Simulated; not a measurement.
**Molecular dynamics of FH5N2OSi**

input.yaml

```yaml
crystal:
  periodic: [false, false, false]
  atoms:
    - { symbol: Si, position_ang: [-0.018245, -0.120511, -0.177318] }
    - { symbol: F, position_ang: [0.205144, -0.284846, 1.545386] }
    - { symbol: O, position_ang: [1.578686, -0.03252, -0.81433] }
    - { symbol: H, position_ang: [2.293148, -0.449467, -0.350735] }
    - { symbol: "N", position_ang: [-0.86977, 1.332098, -0.648618] }
    - { symbol: H, position_ang: [-1.904602, 1.299783, -0.679513] }
    - { symbol: H, position_ang: [-0.441795, 2.221712, -0.945299] }
    - { symbol: "N", position_ang: [-1.00759, -1.462899, -0.708035] }
    - { symbol: H, position_ang: [-0.928113, -2.472858, -0.486353] }
    - { symbol: H, position_ang: [-1.72281, -1.339796, -1.416416] }
basis:
  gaussian: { orbitals: "6-31G" }
hamiltonian:
  xc: revpbe
  dispersion: d4
md:
  timestep: 0.5
  n_steps: 100
  ensemble: nvt_langevin
  temperature: 1500.0
  initial_velocities: maxwell_boltzmann
  seed: 188686
  friction: 0.02
```

Command:

```bash
$ dft run input.yaml --threads 1 --pin off --max-ram 2048MiB --backend cpu --events-out ev --progress --plain --runs-dir out
```

It goes on from the last frame of an earlier run, with new velocities.

Output, in part (step lines, the closing report, with atoms numbered from 0):

```
md step     0: t =     0.00 fs  T =  1350.0 K  F+E_penalty+E_count = -15699.61307870 eV  E_kin = 1.745010 eV  (25 SCF iters)
[... lines left out ...]
Total energy: -15698.50281782 eV, -576.9093377274 hartree
Atom 0 at     0.060911    -0.048617    -0.019049 Å, force    -0.537186    -0.326958    -0.325527 eV/Å
Atom 1 at     0.487562    -0.378102     1.697609 Å, force    -0.560759     0.661457    -1.533445 eV/Å
Atom 2 at     1.609143    -0.239839    -0.801143 Å, force    -3.559216     0.402625    -1.288309 eV/Å
Atom 3 at     2.442428    -0.245328    -0.418684 Å, force     3.161639    -0.104952     1.667042 eV/Å
Atom 4 at    -0.647379     1.451090    -0.679916 Å, force    -2.363893    -5.079023     1.187766 eV/Å
Atom 5 at    -1.551306     1.515673    -1.135351 Å, force    -0.041479    -0.103593     0.380898 eV/Å
Atom 6 at    -0.075274     2.172519    -0.756734 Å, force     3.194161     4.599695    -0.690297 eV/Å
Atom 7 at    -1.092991    -1.400883    -0.369897 Å, force     1.911893     3.300557     1.282460 eV/Å
Atom 8 at    -0.672596    -2.073611     0.240829 Å, force    -0.958590    -2.161679    -0.408553 eV/Å
Atom 9 at    -1.493992    -1.404472    -1.287983 Å, force    -0.246570    -1.188127    -0.272035 eV/Å
Dipole moment:     0.010850     0.194838    -0.388834 e Å
```

The steps, from the saved trajectory:

| time (fs) | T (K) | potential energy less start (eV) |
| --- | --- | --- |
| 0 | 1350 | 0.000 |
| 1.5 | 1087 | 0.444 |
| 3 | 966 | 0.453 |
| 4.5 | 1149 | 0.296 |
| 6 | 968 | 0.621 |
| 7.5 | 697 | 0.888 |
| 9 | 915 | 0.462 |
| 10.5 | 790 | 0.615 |
| 12 | 824 | 0.685 |
| 13.5 | 1029 | 0.310 |
| 15 | 851 | 0.464 |
| 16.5 | 671 | 0.634 |
| 18 | 588 | 0.632 |
| 19.5 | 676 | 0.604 |
| 21 | 574 | 0.773 |
| 22.5 | 687 | 0.693 |
| 24 | 643 | 0.827 |
| 25.5 | 509 | 0.909 |
| 27 | 656 | 0.747 |
| 28.5 | 690 | 0.593 |
| 30 | 651 | 0.677 |
| 31.5 | 950 | 0.492 |
| 33 | 886 | 0.492 |
| 34.5 | 840 | 0.666 |
| 36 | 853 | 0.839 |
| 37.5 | 825 | 0.864 |
| 39 | 992 | 0.838 |
| 40.5 | 891 | 0.919 |
| 42 | 1157 | 0.571 |
| 43.5 | 1060 | 0.709 |
| 45 | 923 | 0.892 |
| 46.5 | 799 | 0.999 |
| 48 | 860 | 1.009 |
| 49.5 | 833 | 1.066 |

All steps were run. The mean temperature of the second half is 45 % below the set value. A run of 0.05 ps of so small a system gives no equilibrium averages. Limits of this set-up: no polarisation functions.

The same pairs are bonded in the first frame and the last. Pairs count as bonded within 1.25 times the sum of covalent radii (0.12 Å more for H–H).

Last frame:

```xyz
10
Properties=species:S:1:pos:R:3
Si 0.061 -0.049 -0.019
F 0.488 -0.378 1.698
O 1.609 -0.240 -0.801
H 2.442 -0.245 -0.419
N -0.647 1.451 -0.680
H -1.551 1.516 -1.135
H -0.075 2.172 -0.757
N -1.093 -1.401 -0.370
H -0.673 -2.074 0.241
H -1.494 -1.405 -1.288
```

Run time: 4.1 min on 1 thread of Arm Neoverse V2 (shared host), peak memory 0.11 GiB.
